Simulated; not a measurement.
Input:

Input:
```yaml
crystal:
  periodic: [false, false, false]
  atoms:
    - {symbol: Ga, position_ang: [0.39713029, -0.00459403, 0.42121933]}
    - {symbol: Cl, position_ang: [0.98926004, 0.33117172, -1.65455401]}
    - {symbol: Cl, position_ang: [-1.71343880, -0.32279437, 0.88644818]}
basis:
  gaussian:
    orbitals: def2-TZVP
hamiltonian:
  xc: {name: SVWN5}
magnetization: {spin_polarized: true, initial_magnetization: 1}
relax: {f_tol: 0.003, max_steps: 100}
```

Q: Predict the final energy.

A: -2839.38861 Eh (SVWN5/def2-TZVP). The basis has 122 functions.
